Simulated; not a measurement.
No XXVII, 76 electrons, occupied as [Xe] 4f14 5d8. Calculated with a radial shooting solver on a logarithmic mesh with Libxc functionals: scalar-relativistic Kohn-Sham, exchange-only LDA, spin-polarised, spherical densities, point nucleus; open shells are filled with parallel spins first (spin-orbit coupling, left out, can overturn this in heavy ions).

Normalised radial functions P(r) = r R(r), r in bohr:

r,5p up,5d up
0.0007354,0.0058,0.0000
0.0009576,0.0087,0.0001
0.001247,0.0131,0.0001
0.001624,0.0198,0.0002
0.002114,0.0296,0.0004
0.002753,0.0442,0.0008
0.003585,0.0656,0.0015
0.004668,0.0963,0.0030
0.006078,0.1392,0.0059
0.007914,0.1972,0.0116
0.01031,0.2712,0.0223
0.01342,0.3573,0.0420
0.01747,0.4424,0.0772
0.02275,0.4987,0.1366
0.02963,0.4818,0.2296
0.03858,0.3397,0.3598
0.05023,0.0455,0.5116
0.06541,-0.3463,0.6313
0.08517,-0.6516,0.6193
0.1109,-0.6029,0.3655
0.1444,-0.0662,-0.1446
0.188,0.6767,-0.7007
0.2448,0.9567,-0.8872
0.3188,0.3140,-0.3930
0.4151,-0.8590,0.5891
0.5406,-1.5766,1.3781
0.7039,-1.3428,1.4157
0.9166,-0.6471,0.8531
1.193,-0.1693,0.2952
1.554,-0.0212,0.0525
2.024,-0.0010,0.0040

5p up: eigenvalue -933.03 eV, 3 radial nodes at r = 0.0519, 0.148, 0.343 bohr, <r> = 0.589 bohr, 90 % of the charge inside 0.827 bohr. 5d up: eigenvalue -762.44 eV, 2 radial nodes at r = 0.135, 0.357 bohr, <r> = 0.644 bohr, 90 % of the charge inside 0.913 bohr.

Run time: the calculation behind this took 0.32 s of wall time on one thread (processor not recorded).
